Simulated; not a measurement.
Consider the substitution at a C–C bond: `CC=C=CC` + `[SH][GaH][Cl]` → `C[S][GaH][Cl]` + `C=C=CC`.

Calculated with an electronic-structure code (gas phase, PBE0-D4/def2-TZVP geometries, no zero-point term in ΔE). CCSD(T)/CBS is the MP2 limit (def2-TZVPP, def2-QZVPP) plus CCSD(T) − MP2 in def2-TZVPP, frozen cores. Functionals use def2-TZVPP. B3LYP here is the variant with VWN-RPA as its local correlation; programs differ in this. HSE06 is defined as in plane-wave codes. For Ga outer-core shells are correlated without core-valence functions, which leaves a few kJ/mol of doubt a bond. Scalar relativity is left out up to krypton. Each species was taken in one conformer, which may not be the lowest.

`CC=C=CC`:

Cartesian coordinates in Å:
```
C 0.596 1.539 1.672
C 1.059 0.377 0.847
C 0.479 -0.041 -0.242
C -0.108 -0.458 -1.327
C -1.195 -1.488 -1.370
H 0.368 1.223 2.695
H -0.297 1.995 1.244
H 1.376 2.303 1.739
H 1.949 -0.149 1.190
H 0.210 -0.035 -2.278
H -1.437 -1.847 -0.370
H -0.895 -2.344 -1.982
H -2.104 -1.076 -1.819
```

`[SH][GaH][Cl]`:

Z-matrix (Å, degrees):
```
Ga
S 1 2.185
Cl 1 2.139 2 113.8
H 1 1.551 2 126.1 3 -180.0
H 2 1.344 1 93.3 3 180.0
```

`C[S][GaH][Cl]`:

Z-matrix (Å, degrees):
```
C
S 1 1.818
H 1 1.088 2 111.5
H 1 1.089 2 107.3 3 119.9
H 1 1.089 2 109.5 3 -121.4
Ga 2 2.175 1 103.9 3 21.1
Cl 6 2.152 2 116.4 1 -2.1
H 6 1.550 2 124.6 1 178.7
```

`C=C=CC`:

Cartesian coordinates in Å:
```
C 1.202 -0.177 -1.710
C 0.463 0.232 -0.721
C -0.277 0.638 0.269
C -0.869 -0.254 1.316
H 2.282 -0.244 -1.617
H 0.765 -0.464 -2.661
H -0.484 1.704 0.345
H -0.521 0.034 2.312
H -0.601 -1.296 1.145
H -1.960 -0.174 1.321
```

| level | ΔE (kJ/mol) | difference from CCSD(T)/CBS |
| --- | --- | --- |
| LDA (SPW92) | 21.8 | 2.4 |
| PBE-D4 | 17.4 | -2.0 |
| revPBE-D4 | 16.1 | -3.3 |
| BLYP-D4 | 15.0 | -4.4 |
| r2SCAN-D4 | 19.3 | -0.1 |
| B97M-V | 21.6 | 2.2 |
| PBE0-D4 | 20.3 | 0.9 |
| B3LYP-D4 | 17.9 | -1.5 |
| r2SCANh-D4 | 20.1 | 0.7 |
| r2SCAN0-D4 | 21.2 | 1.8 |
| HSE06-D4 | 20.3 | 0.9 |
| BHLYP-D4 | 20.3 | 0.9 |
| ωB97X-V | 20.7 | 1.3 |
| ωB97M-V | 20.1 | 0.7 |
| B2PLYP | 21.5 | 2.1 |
| PBE-QIDH | 23.1 | 3.7 |
| PBE | 19.5 | 0.1 |
| revPBE | 20.0 | 0.6 |
| BLYP | 19.5 | 0.1 |
| r2SCAN | 19.6 | 0.2 |
| PBE0 | 22.1 | 2.7 |
| r2SCANh | 20.4 | 1.0 |
| r2SCAN0 | 21.7 | 2.3 |
| HSE06 | 22.1 | 2.7 |
| BHLYP | 23.9 | 4.5 |
| CAM-B3LYP | 23.5 | 4.1 |
| RPA@PBE/def2-TZVPP | 22.7 | 3.3 |
| HF/def2-SVP | 34.2 | 14.8 |
| MP2/def2-SVP | 34.3 | 14.9 |
| CCSD/def2-SVP | 34.4 | 15.0 |
| CCSD(T)/def2-SVP | 33.6 | 14.2 |
| HF/def2-TZVPP | 26.9 | 7.5 |
| MP2/def2-TZVPP | 22.6 | 3.2 |
| SCS-MP2/def2-TZVPP | 23.0 | 3.6 |
| HF/def2-QZVPP | 27.0 | 7.6 |
| MP2/def2-QZVPP | 20.7 | 1.3 |
| SCS-MP2/def2-QZVPP | 21.3 | 1.9 |
| HF/CBS(def2) | 27.1 | 7.7 |
| MP2/CBS(def2) | 19.3 | -0.1 |
| CCSD/CBS(def2) | 21.1 | 1.7 |
| CCSD(T)/CBS | 19.4 | 0 |

Largest T1 diagnostic among the species: 0.012.

From BLYP to BHLYP (50 % exact exchange), in def2-TZVPP and without D4, ΔE moves by +4.4 kJ/mol. At CCSD(T), def2-SVP lies +14.2 kJ/mol from the extrapolated value and def2-TZVPP +3.3 kJ/mol.

CCSD(T)/CBS has its own doubt, a few kJ/mol and more with outer-core shells, so smaller differences from it don't rank the levels.

Wall-clock times of runs on species here (5 to 13 atoms): revPBE-D4/def2-TZVPP single point (4 runs), 0.75 to 2.1 s each on 2 to 4 threads; PBE0-D4/def2-TZVPP single point (4 runs), 1 to 3.2 s each on 2 to 4 threads; r2SCAN-D4/def2-TZVPP single point (4 runs), 1.7 to 5.5 s each on 2 to 4 threads; wB97X-V/def2-TZVPP single point (4 runs), 2.5 to 8.5 s each on 2 to 4 threads; MP2/def2-QZVPP single point (3 runs), 9.5 to 22 s each on 4 threads; PBE0-D4/def2-TZVP vibrational analysis (4 runs), 53 s to 2.2 min each on 2 to 4 threads. They ran on Arm Neoverse V2 or Intel Xeon Platinum 8488C (where recorded). Some hosts were shared, so the times are rough. The program was a development build.
